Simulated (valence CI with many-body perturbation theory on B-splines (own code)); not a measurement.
## Cf26+ in brief

Computed by relativistic CI+MBPT: four valence electrons over a frozen Dirac-Fock core [Xe] 4f14, a basis of 9 s, 9 p, 10 d, 8 f, 5 g, 3 h, 1 i functions for each j, with the one-electron correlation potential Σ1, the two-electron term Σ2, the three-electron term Σ3, Breit, model QED; selected CI, second order for the rest (own B-spline code, finite nucleus).

The last digits are not significant, and no measured levels were compared; by estimate large intervals hold to a few tenths of a per cent, small ones and those within an open d or f shell to about a per cent. Only levels of the ground parity were solved; by the run's estimate the other parity begins above the list, which can be wrong where configurations are misplaced.

Levels are named by their leading jj configuration (3d3/2^4 stands for four electrons in 3d with j = 3/2), which in mixed levels can hold well under half, so a name can repeat and another be missing.

Rates and lifetimes use the calculated energies. Strong lines usually hold to 10 to 20 %, long lifetimes can be off by a factor of two.

Q: What is the ground level?

A: (5d3/2^4) J=0, composition 60 % 5d4 3P + 27 % 5d4 5D + 14 % 5d4 1S.

Q: How well does LS coupling describe the low levels?

A: Among the lowest 20 levels the leading LS term, summed over configurations, holds 48 % on average. For single configurations the figures are 48 % in LS and 96 % in jj coupling. Terms mix most in the J = 4 level at 17.264 eV, where the leading one holds 28 %.

Q: What is the ionisation energy?

A: 746.31 eV; NIST lists 744 ± 4 eV (theoretical).

Q: Name the longest-lived excited levels whose lifetime is computed, and their main decay.

A: (5d3/2^3 5d5/2) J=3 at 18.486 eV lives 86.3 ms, mostly by M1 to (5d3/2^3 5d5/2) J=4. The lifetime of (5d3/2^3 5d5/2) J=4 is too uncertain to give, and may be longer.

The run behind this took 2.1 min (wall time) on one thread of Arm Neoverse V2. The host was shared with other jobs.
